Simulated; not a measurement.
Db, configuration [Rn] 5f14 6d3 7s2. Method: scalar-relativistic Kohn-Sham, PBE, spin-polarised, spherical densities, point nucleus; open shells are filled with parallel spins first (spin-orbit coupling, left out, can overturn this in heavy ions); computed with a radial shooting solver on a logarithmic mesh with Libxc functionals.

Normalised radial functions P(r) = r R(r), r in bohr:

```
   r/bohr * 7s down (the largest magnitude, 0.633, reaches the edge; | marks zero)
 0.002728                             | *
 0.003201                             | *
 0.003757                             | *
 0.004409                             | *
 0.005173                             | *
 0.006023                             | *
 0.007068                             | *
 0.008294                             |*
 0.009733                             |*
  0.01142                             *
   0.0134                            *|
  0.01573                            *|
  0.01831                           * |
  0.02149                          *  |
  0.02522                          *  |
  0.02959                          *  |
  0.03473                          *  |
  0.04075                           * |
  0.04744                            *|
  0.05568                             |*
  0.06534                             |  *
  0.07667                             |   *
  0.08998                             |   *
   0.1056                             |  *
   0.1229                             |*
   0.1442                           * |
   0.1693                        *    |
   0.1986                       *     |
   0.2331                        *    |
   0.2736                            *|
   0.3185                             |   *
   0.3737                             |      *
   0.4386                             |       *
   0.5147                             |    *
    0.604                            *|
   0.7088                     *       |
   0.8318                 *           |
   0.9683                 *           |
    1.136                      *      |
    1.333                             |*
    1.565                             |         *
    1.836                             |                  *
    2.155                             |                       *
    2.509                             |                          *
    2.944                             |                          *
    3.455                             |                       *
    4.054                             |                  *
    4.758                             |             *
    5.583                             |        *
      6.5                             |    *
    7.628                             |  *
    8.951                             |*
     10.5                             *
```

7s down: eigenvalue -5.519 eV, 6 radial nodes at r = 0.0117, 0.0503, 0.130, 0.282, 0.583, 1.32 bohr, <r> = 3.19 bohr, 90 % of the charge inside 4.75 bohr.

The run behind this took 0.44 s of wall time on one thread (processor not recorded).
